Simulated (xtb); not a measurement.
C5H11Se (SMILES C[CH][Se]C(C)C), doublet, geometry from GFN2-xTB.

xtb was given this input:
```
$ xtb mol.xyz --gfn 1 --uhf 1 --alpb benzene --json

# file mol.xyz
17

C      2.29637255    -0.94634639     0.75234700
C      1.59938250    -0.62937542    -0.52463166
Se     0.20345855     0.57348155    -0.67304375
C     -1.00289763    -0.04927358     0.82172781
C     -1.38403725    -1.49819032     0.59098751
C     -2.20743354     0.87237582     0.87129765
H      3.12174512    -0.25208013     0.94207276
H      2.72498373    -1.94772873     0.69603122
H      1.62010201    -0.90815918     1.60305648
H      2.20050582    -0.66402759    -1.42328111
H     -0.41621143     0.05496636     1.73939848
H     -1.96706730    -1.86982428     1.43274878
H     -1.98226257    -1.59236799    -0.31357124
H     -0.49544456    -2.11747333     0.48177907
H     -2.85759208     0.59143629     1.69862159
H     -1.89749548     1.90695479     1.01045726
H     -2.77717372     0.80479040    -0.05419601
```

Q: What does this run give for the partial charges in atom order, total energy, dipole moment?

A: 
```
Property                                                                                                                                                                                       Value
-----------------------------  ---------------------------------------------------------------------------------------------------------------------------------------------------------------------
partial charges in atom order  C1 -0.07, C2 -0.12, Se3 0.08, C4 -0.01, C5 -0.09, C6 -0.09, H7 0.03, H8 0.03, H9 0.02, H10 0.02, H11 0.02, H12 0.03, H13 0.03, H14 0.03, H15 0.03, H16 0.03, H17 0.03
total energy                                                                                                                                                                             -19.7973 Eh
dipole moment                                                                                                                                                                                 0.95 D
```
